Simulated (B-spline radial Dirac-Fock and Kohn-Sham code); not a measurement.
**Ionisation of each subshell: Cm⁶³⁺**

System: Cm⁶³⁺ in the configuration [Ar] 3d10 4s2 4p3; nuclear rms radius 5.8153 fm (A = 247).

The computed values come from a radial B-spline solver: Dirac-Fock ΔSCF + Breit + QED. Correlation and solid-state effects are left out. Energies are counted from the vacuum level. Subshells whose hole state is unreliable or did not converge are left out.

All terms are in eV, carry their sign (relaxation lowers the binding energy) and add up to the binding energy; ⟨r⟩ is the mean radius of the orbital in the initial state.

```tsv
subshell	−ε (Koopmans)	relaxation	Gaunt	retardation	QED	binding energy	⟨r⟩ (bohr)
K	133128.4	-64.51	-618.46	59.95	-298.64	132206.7	0.013
L1	28596.3	-24.01	-78.77	6.37	-51.06	28448.8	0.053
L3	22975.0	-23.38	-81.12	19.55	-7.02	22883.1	0.053
M1	10094.8	-4.83	-18.05	1.67	-12.47	10061.1	0.136
M3	8548.1	-4.36	-17.86	4.47	-2.07	8528.3	0.145
M4	7977.1	-6.11	-13.47	1.41	0.74	7959.7	0.124
M5	7745.2	-5.48	-9.87	1.54	0.18	7731.6	0.130
N1	4888.8	-0.56	-6.33	0.71	-4.22	4878.4	0.270
N2,3	4458.0	-0.54	-7.31	1.45	-0.68	4450.9	0.290
```

For the deepest level, K (1s), the Breit terms make up -0.422 % of the binding energy, QED -0.226 % and orbital relaxation -0.049 %.

Spin-orbit splittings: 3d 228.1 eV.

Going to the tabulated ground configuration of the next ion removes an electron from N2,3 (4p), computed at 4450.9 eV. NIST lists 4317 ± 19 eV as the ionisation energy of this species (theoretical), -133.87 eV from the computed value. Where a p, d or f shell is open in either ion the computed value averages over both j values and all terms, while the table refers to the lowest levels; that difference holds spin-orbit splitting (largest in heavy or highly charged ions), term energies where several electrons share open shells, and correlation, and it can reach 10 % or more.
